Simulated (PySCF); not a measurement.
Cartesian coordinates in Å; atom numbers follow the order of the lines, from 1:
```xyz
18

Zr   -0.340    0.681   -0.020
C    -0.662    1.825   -1.901
C    -1.139    1.846    1.701
O     1.535    0.209    0.225
Si    2.335   -1.253    0.282
O     1.200   -2.458    0.137
Si   -0.442   -2.632   -0.053
O    -1.109   -1.107   -0.122
H    -1.736    1.860   -2.166
H    -0.325    2.872   -1.772
H    -0.124    1.413   -2.772
H    -0.554    2.774    1.848
H    -1.130    1.299    2.659
H    -2.185    2.150    1.505
H     3.287   -1.346   -0.857
H     3.029   -1.396    1.589
H    -0.989   -3.365    1.119
H    -0.708   -3.355   -1.324
```

- shieldings: GIAO KT2/pcSseg-1 (def2-TZVP on Zr)
- coordinates at the PBE0-D3(BJ)/def2-SVP level
- code: PySCF 2.14.0 with density-fitted response routines
- scalar relativity only through the core potential, one computed conformer, gas phase, averaged over atoms made equivalent by symmetry, fast rotation or ring inversion

References, each an isolated molecule treated in the same way: TMS for $^{13}$C (183.22 ppm) and $^{1}$H (31.18 ppm) and $^{29}$Si (361.05 ppm); $^{17}$O (330.66 ppm) against H2O.

```tsv
atoms	nucleus	count	δ (ppm)
O6	$^{17}$O	1	103.6
O4/O8	$^{17}$O	2	?
C2/C3	$^{13}$C	2	?
H9/H10/H11/H12/H13/H14	$^{1}$H	6	0.80
H15/H16/H17/H18	$^{1}$H	4	5.29
Si5/Si7	$^{29}$Si	2	-34.2
```

Fill in the missing shifts.

Results:


- C2/C3: 33.3 ppm, carbon bonded to Zr, 3 H
- O4/O8: 341.8 ppm, oxygen bonded to Si, Zr

Zr is described by an effective core potential, so it has no shielding of its own here; spin–orbit effects on the atoms bonded to it, which can be large, are absent, and the values of these neighbours are rough. Shifts are as computed, not scaled to solution data. Of 1309 compounds with measured shifts, 239 miss one by over three times the rms of a fit or turn the order of signals round; such compounds aren't used in these exercises. Unscaled 17O shifts of doubly bonded oxygen tend to come out too high, by tens of ppm or more. Experimental scales use liquid or dissolved standards, which lie at an offset from isolated H2O (liquid H2O: subtract about 36 ppm).

Time and hardware: the KT2/pcSseg-1 Zr:def2-TZVP NMR shielding run behind this (18 atoms in its input) took 3.1 min on one thread of Intel Xeon at 2.5 GHz, with a peak memory of 1.1 GiB. The host was shared, so the time is rough.
